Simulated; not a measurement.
Species: H5AlGeSi, SMILES `[AlH2][Ge][SiH3]` (charge 0, multiplicity 3).

Problem. Give a relaxed geometry from the program with PBE0-D3(BJ)/def2-TZVP.

Solution. This is not unique; one that fits is the end point of this relaxation (other conformers can exist; outside a Z-matrix the atoms follow the SMILES, hydrogens last).
Cartesian coordinates (Å) in one orientation:
```xyz
8

Al     2.429    -0.242     0.573
Ge     0.332     0.969     0.469
Si    -1.877     0.238    -0.043
H      2.446    -1.800     0.266
H      3.735     0.571     0.946
H     -2.788     1.412    -0.083
H     -2.366    -0.710     0.995
H     -1.912    -0.439    -1.368
```
